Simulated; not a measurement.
CH2OSSe (SMILES [SeH2].O=C=S), closed shell: a relaxation.

Input (in.yaml):

```yaml
crystal:
  periodic: [false, false, false]
  atoms:
    - {symbol: Se, position_ang: [0.011216, -0.644499, -1.782440]}
    - {symbol: H, position_ang: [-0.589281, 0.052680, -2.947332]}
    - {symbol: H, position_ang: [-0.153999, 0.578460, -0.955349]}
    - {symbol: O, position_ang: [0.662059, -1.216873, 1.691473]}
    - {symbol: C, position_ang: [0.286634, -0.121854, 1.878005]}
    - {symbol: S, position_ang: [-0.216528, 1.352086, 2.115644]}
basis:
  gaussian: {orbitals: def2-TZVP}
hamiltonian: {xc: pbe0, dispersion: d4}
relax: {f_tol: 0.005, max_steps: 200}
```

Run by:

```bash
dft run in.yaml --threads 4 --pin off --events-out ev --progress --plain --max-ram 9574MiB
```

Output of the program:

```
Functional definition: PBE0
  name "PBE0"
  cite "Adamo & Barone, J. Chem. Phys. 110, 6158 (1999) doi:10.1063/1.478522"
  cite "Perdew, Burke & Ernzerhof, Phys. Rev. Lett. 77, 3865 (1996) doi:10.1103/PhysRevLett.77.3865"
  parent pbe
  parameter a = 0.25
  parameter kappa = 0.804
  parameter beta = 0.06672455060314922
  exchange = (1 - a)*pbe_x(kappa = kappa, mu = beta*pi^2/3) + a*exact_x
  correlation = pbe_c(beta = beta)
1102 factors; their error is unknown
mean field evaluation 1: about -79284.5432 eV, gradient 4.3e1 eV
mean field evaluation 2: about -79268.3959 eV, gradient 9.7e1 eV
mean field evaluation 4: about -79287.8888 eV, gradient 7.4e0 eV
mean field evaluation 8: about -79288.4791 eV, gradient 4.3e-1 eV
mean field evaluation 16: about -79288.4793 eV, gradient 2.7e-5 eV
mean field -79288.47926660 eV, -2913.7978693861 hartree, gradient 2.7e-5 eV, S^2 0.000000; 0 other end points of the search recorded, 0 dependent functions left out
the calculation of the forces begins
reference -79288.47929275 eV, -2913.7978703471 hartree; 33, 33 occupied and 126, 126 virtual orbitals, 1102 factors
relax step   1: F+E_penalty+E_count = -79288.58363720 eV  Δ(F+E_penalty+E_count) = +0.000e0 eV  max|allowed force component| = 2.035e0 eV/Å  Δτ_max = 0.0000 Å  (29 SCF iters, accepted)
relax step   2: F+E_penalty+E_count = -79288.62162656 eV  Δ(F+E_penalty+E_count) = -3.799e-2 eV  max|allowed force component| = 3.426e-1 eV/Å  Δτ_max = 0.1111 Å  (33 SCF iters, accepted)
relax step   3: F+E_penalty+E_count = -79288.62375453 eV  Δ(F+E_penalty+E_count) = -2.128e-3 eV  max|allowed force component| = 1.623e-1 eV/Å  Δτ_max = 0.0584 Å  (33 SCF iters, accepted)
relax step   4: F+E_penalty+E_count = -79288.62391044 eV  Δ(F+E_penalty+E_count) = -1.559e-4 eV  max|allowed force component| = 1.364e-2 eV/Å  Δτ_max = 0.0091 Å  (33 SCF iters, accepted)
relax step   5: F+E_penalty+E_count = -79288.62393646 eV  Δ(F+E_penalty+E_count) = -2.602e-5 eV  max|allowed force component| = 1.775e-2 eV/Å  Δτ_max = 0.0096 Å  (33 SCF iters, accepted)
relax step   6: F+E_penalty+E_count = -79288.62398449 eV  Δ(F+E_penalty+E_count) = -4.803e-5 eV  max|allowed force component| = 3.787e-2 eV/Å  Δτ_max = 0.0179 Å  (33 SCF iters, accepted)
relax step   7: F+E_penalty+E_count = -79288.62405923 eV  Δ(F+E_penalty+E_count) = -7.474e-5 eV  max|allowed force component| = 4.310e-2 eV/Å  Δτ_max = 0.0300 Å  (33 SCF iters, accepted)
relax step   8: F+E_penalty+E_count = -79288.62415107 eV  Δ(F+E_penalty+E_count) = -9.184e-5 eV  max|allowed force component| = 5.963e-2 eV/Å  Δτ_max = 0.0448 Å  (33 SCF iters, accepted)
relax step   9: F+E_penalty+E_count = -79288.62428160 eV  Δ(F+E_penalty+E_count) = -1.305e-4 eV  max|allowed force component| = 5.815e-2 eV/Å  Δτ_max = 0.0431 Å  (32 SCF iters, accepted)
relax step  10: F+E_penalty+E_count = -79288.62447030 eV  Δ(F+E_penalty+E_count) = -1.887e-4 eV  max|allowed force component| = 8.652e-2 eV/Å  Δτ_max = 0.0463 Å  (33 SCF iters, accepted)
relax step  11: F+E_penalty+E_count = -79288.62473050 eV  Δ(F+E_penalty+E_count) = -2.602e-4 eV  max|allowed force component| = 9.753e-2 eV/Å  Δτ_max = 0.0501 Å  (33 SCF iters, accepted)
relax step  12: F+E_penalty+E_count = -79288.62511182 eV  Δ(F+E_penalty+E_count) = -3.813e-4 eV  max|allowed force component| = 1.327e-1 eV/Å  Δτ_max = 0.0758 Å  (33 SCF iters, accepted)
relax step  13: F+E_penalty+E_count = -79288.62550771 eV  Δ(F+E_penalty+E_count) = -3.959e-4 eV  max|allowed force component| = 1.108e-1 eV/Å  Δτ_max = 0.0555 Å  (33 SCF iters, accepted)
relax step  14: F+E_penalty+E_count = -79288.62600091 eV  Δ(F+E_penalty+E_count) = -4.932e-4 eV  max|allowed force component| = 1.940e-1 eV/Å  Δτ_max = 0.1092 Å  (31 SCF iters, accepted)
relax step  15: F+E_penalty+E_count = -79288.62683836 eV  Δ(F+E_penalty+E_count) = -8.374e-4 eV  max|allowed force component| = 1.236e-1 eV/Å  Δτ_max = 0.0226 Å  (33 SCF iters, accepted)
relax step  16: F+E_penalty+E_count = -79288.62822127 eV  Δ(F+E_penalty+E_count) = -1.383e-3 eV  max|allowed force component| = 4.069e-2 eV/Å  Δτ_max = 0.0813 Å  (31 SCF iters, accepted)
relax step  17: F+E_penalty+E_count = -79288.62661321 eV  Δ(F+E_penalty+E_count) = +1.608e-3 eV  max|allowed force component| = 2.120e-1 eV/Å  Δτ_max = 0.1961 Å  (31 SCF iters, rejected (line search))
relax step  18: F+E_penalty+E_count = -79288.62879286 eV  Δ(F+E_penalty+E_count) = -5.716e-4 eV  max|allowed force component| = 2.849e-1 eV/Å  Δτ_max = 0.0975 Å  (33 SCF iters, accepted)
relax step  19: F+E_penalty+E_count = -79288.63033176 eV  Δ(F+E_penalty+E_count) = -1.539e-3 eV  max|allowed force component| = 1.009e-1 eV/Å  Δτ_max = 0.0977 Å  (31 SCF iters, accepted)
relax step  20: F+E_penalty+E_count = -79288.63086466 eV  Δ(F+E_penalty+E_count) = -5.329e-4 eV  max|allowed force component| = 1.453e-1 eV/Å  Δτ_max = 0.0803 Å  (32 SCF iters, accepted)
relax step  21: F+E_penalty+E_count = -79288.63216758 eV  Δ(F+E_penalty+E_count) = -1.303e-3 eV  max|allowed force component| = 1.326e-1 eV/Å  Δτ_max = 0.0413 Å  (33 SCF iters, accepted)
relax step  22: F+E_penalty+E_count = -79288.63378437 eV  Δ(F+E_penalty+E_count) = -1.617e-3 eV  max|allowed force component| = 6.182e-2 eV/Å  Δτ_max = 0.0789 Å  (33 SCF iters, accepted)
relax step  23: F+E_penalty+E_count = -79288.63321532 eV  Δ(F+E_penalty+E_count) = +5.691e-4 eV  max|allowed force component| = 2.748e-1 eV/Å  Δτ_max = 0.1785 Å  (32 SCF iters, rejected (line search))
relax step  24: F+E_penalty+E_count = -79288.63495705 eV  Δ(F+E_penalty+E_count) = -1.173e-3 eV  max|allowed force component| = 6.969e-2 eV/Å  Δτ_max = 0.0871 Å  (32 SCF iters, accepted)
relax step  25: F+E_penalty+E_count = -79288.63565939 eV  Δ(F+E_penalty+E_count) = -7.023e-4 eV  max|allowed force component| = 1.372e-1 eV/Å  Δτ_max = 0.0975 Å  (32 SCF iters, accepted)
relax step  26: F+E_penalty+E_count = -79288.63656187 eV  Δ(F+E_penalty+E_count) = -9.025e-4 eV  max|allowed force component| = 9.285e-2 eV/Å  Δτ_max = 0.0408 Å  (33 SCF iters, accepted)
relax step  27: F+E_penalty+E_count = -79288.63760013 eV  Δ(F+E_penalty+E_count) = -1.038e-3 eV  max|allowed force component| = 4.356e-2 eV/Å  Δτ_max = 0.0856 Å  (32 SCF iters, accepted)
relax step  28: F+E_penalty+E_count = -79288.63797840 eV  Δ(F+E_penalty+E_count) = -3.783e-4 eV  max|allowed force component| = 1.477e-1 eV/Å  Δτ_max = 0.1315 Å  (32 SCF iters, accepted)
relax step  29: F+E_penalty+E_count = -79288.63850369 eV  Δ(F+E_penalty+E_count) = -5.253e-4 eV  max|allowed force component| = 6.510e-2 eV/Å  Δτ_max = 0.0228 Å  (33 SCF iters, accepted)
relax step  30: F+E_penalty+E_count = -79288.63881160 eV  Δ(F+E_penalty+E_count) = -3.079e-4 eV  max|allowed force component| = 3.650e-3 eV/Å  Δτ_max = 0.0323 Å  (34 SCF iters, accepted)
relax step  31: F+E_penalty+E_count = -79288.63898735 eV  Δ(F+E_penalty+E_count) = -1.758e-4 eV  max|allowed force component| = 3.423e-2 eV/Å  Δτ_max = 0.0643 Å  (32 SCF iters, accepted)
relax step  32: F+E_penalty+E_count = -79288.63905904 eV  Δ(F+E_penalty+E_count) = -7.168e-5 eV  max|allowed force component| = 2.785e-2 eV/Å  Δτ_max = 0.0268 Å  (33 SCF iters, accepted)
relax step  33: F+E_penalty+E_count = -79288.63912751 eV  Δ(F+E_penalty+E_count) = -6.847e-5 eV  max|allowed force component| = 1.690e-2 eV/Å  Δτ_max = 0.0313 Å  (34 SCF iters, accepted)
relax step  34: F+E_penalty+E_count = -79288.63915834 eV  Δ(F+E_penalty+E_count) = -3.083e-5 eV  max|allowed force component| = 1.169e-2 eV/Å  Δτ_max = 0.0262 Å  (32 SCF iters, accepted)
relax step  35: F+E_penalty+E_count = -79288.63917194 eV  Δ(F+E_penalty+E_count) = -1.359e-5 eV  max|allowed force component| = 7.398e-3 eV/Å  Δτ_max = 0.0116 Å  (34 SCF iters, accepted)
relax step  36: F+E_penalty+E_count = -79288.63917895 eV  Δ(F+E_penalty+E_count) = -7.016e-6 eV  max|allowed force component| = 2.296e-3 eV/Å  Δτ_max = 0.0056 Å  (34 SCF iters, accepted)
relax step  37: F+E_penalty+E_count = -79288.63918052 eV  Δ(F+E_penalty+E_count) = -1.573e-6 eV  max|allowed force component| = 3.169e-3 eV/Å  Δτ_max = 0.0051 Å  (34 SCF iters, accepted)
Total energy: -79288.63920679 eV, -2913.8037470797 hartree
Atom 0 at     0.180386    -0.540426    -1.952225 Å, force     0.001895    -0.000431    -0.000306 eV/Å
Atom 1 at    -1.139949     0.082880    -1.813373 Å, force    -0.003169     0.000154     0.000054 eV/Å
Atom 2 at     0.840004     0.761169    -1.802686 Å, force     0.001228     0.000211     0.000073 eV/Å
Atom 3 at     0.661461    -1.226464     1.918311 Å, force     0.000249    -0.001305     0.001092 eV/Å
Atom 4 at     0.105205    -0.220551     1.857864 Å, force     0.000326     0.000654    -0.001714 eV/Å
Atom 5 at    -0.647006     1.143393     1.792110 Å, force    -0.000529     0.000718     0.000801 eV/Å
Dipole moment:    -0.107911     0.248183    -0.001529 e Å

[the SCF lines of later steps are left out]
```

The run took about 120 s on 4 CPU threads of an Arm Neoverse N1 (shared host).
